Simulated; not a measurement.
CH8SeSi2 (`[SiH3]C[Se][SiH3]`), relaxed with RKS PBE0-D4/def2-TZVP in the Gaussian-basis code of the program from a PBE-D4/def2-SVP geometry. The force threshold is 0.005 eV/Å; the program also tests the step.

Total charge 0; spin multiplicity 1.

Start:

```xyz
12

Si    0.302    0.880   -1.676
C    -0.993   -0.169   -0.768
Se   -1.305    0.488    1.091
Si    0.415   -0.649    2.098
H     0.515    0.349   -3.072
H    -0.175    2.302   -1.761
H     1.610    0.834   -0.938
H    -0.725   -1.244   -0.735
H    -1.978   -0.094   -1.269
H     0.284   -0.352    3.565
H     0.281   -2.129    1.854
H     1.770   -0.214    1.611
```

Question: By how much does the energy fall, and how many steps does the optimiser take? (Best estimate.)

Answer: Computed: 0.04 eV, in 5 steps.

Question: Which bonds change most? (An estimate is asked.)

Answer: Computed: Se3–Si4 from 2.294 to 2.270 Å; C2–Se3 from 1.996 to 1.973 Å; Si1–C2 from 1.898 to 1.876 Å; Si4–H12 from 1.505 to 1.485 Å.

Question: Give the relaxed structure. (An estimate is asked.)

Answer: the program gave:
```xyz
12

Si    0.297    0.865   -1.659
C    -0.985   -0.173   -0.766
Se   -1.270    0.495    1.068
Si    0.417   -0.637    2.079
H     0.504    0.353   -3.044
H    -0.175    2.271   -1.729
H     1.589    0.810   -0.930
H    -0.723   -1.232   -0.721
H    -1.959   -0.099   -1.252
H     0.268   -0.358    3.528
H     0.279   -2.093    1.812
H     1.758   -0.200    1.615
```

Wall time of a run on this molecule (12 atoms): PBE0-D4/def2-TZVP relaxation, 26 s. It ran on 4 threads of AMD EPYC 7B13. The host was shared with other jobs. The program was a development build.
